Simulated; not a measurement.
The lead ion Pb17+, 65 electrons, occupied as [Kr] 4d10 4f14 5s2 5p3 (the NIST ground configuration). Method: Dirac Kohn-Sham, PBE, spin-unpolarised, spherical densities, finite nucleus; open shells are shared between the two j in proportion to 2j + 1; Fermi nuclear charge, rms radius 5.5012 fm; computed with a radial shooting solver on a logarithmic mesh with Libxc functionals.

Unscreened Slater integrals over Kohn-Sham orbitals (hartree). Large and small components are both included.

\begin{tabular}{lr}
integral & value \\ \hline
F0(5p3/2,5p3/2) & 1.0143 \\
F2(5p3/2,5p3/2) & 0.55119 \\
F0(5p3/2,5p1/2) & 1.0469 \\
G2(5p3/2,5p1/2) & 0.55225 \\
F0(5p3/2,5s1/2) & 1.0648 \\
G1(5p3/2,5s1/2) & 0.70510 \\
F0(5p3/2,4f7/2) & 1.2364 \\
F2(5p3/2,4f7/2) & 0.40421 \\
G2(5p3/2,4f7/2) & 0.13619 \\
G4(5p3/2,4f7/2) & 0.12300 \\
F0(5p1/2,5p1/2) & 1.0850 \\
F0(5p1/2,5s1/2) & 1.1057 \\
G1(5p1/2,5s1/2) & 0.76884 \\
F0(5p1/2,4f7/2) & 1.3067 \\
G4(5p1/2,4f7/2) & 0.14897 \\
F0(5s1/2,5s1/2) & 1.1282 \\
F0(5s1/2,4f7/2) & 1.3470 \\
G3(5s1/2,4f7/2) & 0.17550 \\
F0(4f7/2,4f7/2) & 2.0546 \\
F2(4f7/2,4f7/2) & 1.0436 \\
F4(4f7/2,4f7/2) & 0.66991 \\
F6(4f7/2,4f7/2) & 0.48652 \\
\end{tabular}

Timing: the run behind this needed 0.15 s on one thread (processor not recorded).
